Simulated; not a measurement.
**A barrier at the coupled-cluster level**

Start structure (CH7ClOSi, singlet), relaxed at PBE0-D4/def2-TZVP:

```tsv
atom	x (Å)	y (Å)	z (Å)
Si1	-1.1991	-0.3091	0.9165
O2	0.1140	0.1808	0.0331
C3	0.6234	-0.5801	-1.0483
H4	-1.4109	0.7424	1.9339
H5	-2.3839	-0.4467	0.0288
H6	-0.9208	-1.6245	1.5510
H7	1.0487	1.6523	0.2687
Cl8	1.8280	2.6991	0.3216
H9	1.4791	-0.0459	-1.4627
H10	0.9528	-1.5677	-0.7107
H11	-0.1314	-0.7006	-1.8316
```

The step: CH₆OSi ([CH3][O][SiH3]) + HCl → SiH₃Cl ([SiH3][Cl]) + CH₄O ([CH3][OH]); bonds formed: Si1–Cl8, O2–H7; bonds broken: Si1–O2, H7–Cl8. Computed with an electronic-structure code (basis: def2-TZVPP and def2-QZVPP); correlated methods freeze the cores. Extrapolation: Hartree–Fock as exp(−7.88 √X), correlation as X^−2.97. Energies below are by CCSD(T) at an estimated basis limit (MP2 extrapolated from triple and quadruple zeta, plus CCSD(T) − MP2 in triple zeta).

**Question.** What are the electronic barrier and the energy of the step, from the start structure to the end structure? (An estimate is asked for; the value comes from the calculation.)

**Answer.** By the calculation: Barrier 78.8 kJ/mol; step energy 3.1 kJ/mol (uphill); reverse barrier, their difference, 75.7 kJ/mol. Barrier and step energy count from the start structure, the reverse barrier from the end structure.

The saddle point: One imaginary mode of 84i cm⁻¹.
```json
{"pair": "Si1–Cl8", "start (Å)": "4.31", "saddle (Å)": "2.44", "end (Å)": "2.07"}
{"pair": "O2–H7", "start (Å)": "1.76", "saddle (Å)": "1.01", "end (Å)": "0.96"}
{"pair": "Si1–O2", "start (Å)": "1.66", "saddle (Å)": "1.84", "end (Å)": "3.08"}
{"pair": "H7–Cl8", "start (Å)": "1.31", "saddle (Å)": "1.92", "end (Å)": "2.73"}
```

Zero-point energy (harmonic, PBE0-D4): ZPE is 200.2 kJ/mol at the start and 209.2 kJ/mol at the saddle, so the barrier goes from 78.8 to 87.9 kJ/mol.

No T1 diagnostic of these runs exceeds 0.011.

Hydrogen chloride, the by-product of chloride precursors, can attack films and sites by steps of this kind.

Labels in which every atom is bracketed show which atoms are joined, not bond orders.

For scale, one of the runs: CCSD(T)/def2-TZVPP, 244 basis functions (an equivalent command: `dft run in.yaml --threads 4`). Hardware: 4 CPU threads, shared host. Wall time 27 s; peak host memory 4.7 GiB.
